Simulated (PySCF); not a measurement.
Gas-phase reaction: 3 GeHF3 + NF3 = 3 GeF4 + NH3, at 1800 K and a standard pressure of 1 bar. Level: HF/def2-TZVP†.

Energies from PySCF, thermal terms from the rigid-rotor harmonic-oscillator model, ideal gas at 1 bar. † marks an energy on the PBE0/def2-TZVP geometry and frequencies. All species are closed-shell singlets. Ge: all electrons, no relativistic terms. GeHF3: computed as isolated molecules; such fragments, hydroxides, amides, oligomers or adducts are transient or little studied in the gas. The harmonic model lacks anharmonicity and excited electronic states, which grow with temperature; levels with a mode under 35 cm⁻¹ are left out.

| species | E (Ha) | H(1800 K) − E (kJ/mol) | S°(1800 K) (J/mol/K) |
|---|---|---|---|
| GeHF3 | -2374.52699 | 200.7 | 461.0 |
| NF3 | -352.69867 | 152.8 | 387.9 |
| GeF4 | -2473.46989 | 196.7 | 481.1 |
| NH3 | -56.21829 | 182.1 | 280.8 |
E: electronic energy; H − E holds the zero-point and thermal terms. 1 Ha = 2625.5 kJ/mol.

Task: Work out ΔH°, ΔS°, ΔG° and log10 K from these numbers.

Result: 1. ΔE = 3×(-2473.46989) + 1×(-56.21829) − 3×(-2374.52699) − 1×(-352.69867) = -0.34832 Ha = -914.5 kJ.
2. Δ(H − E) = 3×(196.7) + 1×(182.1) − 3×(200.7) − 1×(152.8) = 17.3 kJ, so ΔH° = -897.2 kJ.
3. ΔS° = 3×(481.1) + 1×(280.8) − 3×(461.0) − 1×(387.9) = -46.8 J/K; the number of gas molecules stays the same.
4. ΔG° = ΔH° − TΔS° = -897.2 − 1800×(-46.8)/1000 = -813.0 kJ.
5. log10 K = −ΔG°/(RT ln 10) = 23.59, with RT ln 10 = 34.46 kJ/mol; at standard pressures the products are favoured.
6. A shift of 10 kJ in ΔE would move log10 K by 0.29 here.
For scale, ΔH°(298 K) is -889 kJ at this level, -793 kJ at ωB97M-V/def2-TZVP†, and runs from -889 to -478 kJ over the 20 levels computed.
